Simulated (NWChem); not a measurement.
Molecule: AlH3SCl2; SMILES of its parts S.[Cl][AlH][Cl]

```xyz
7

Al     0.3293    -0.0886     0.7012
H      0.0860    -0.0490     2.2544
Cl     1.4023     1.4984    -0.2391
Cl     0.4875    -1.9993    -0.2447
S     -2.0040     0.6134    -0.1073
H     -1.7857     0.4725    -1.4320
H     -2.6434    -0.5709     0.0035
```
Atoms are numbered in this order, from 1.

Program: NWChem. Coordinates come from a B3LYP/6-31G* (spherical d) optimisation. Total energies compare along this basis series because the functional is fixed.

```csv
level,basis functions,energy (Ha),highest occupied level (eV),orbital gap (eV),dipole (D),relative time
TPSS/pcseg-1,87,-1562.9997,-7.49,5.69,4.71,3
TPSS/aug-pcseg-1,135,-1563.0096,-7.43,5.68,4.45,10
TPSS/pcseg-2,178,-1563.1400,-7.42,5.53,4.62,10
TPSS/STO-3G,39,-1545.7026,-4.48,7.60,5.41,1
TPSS/def2-SVP,87,-1562.5741,-7.21,5.79,4.63,3
```

Times are rough ratios from one shared machine.
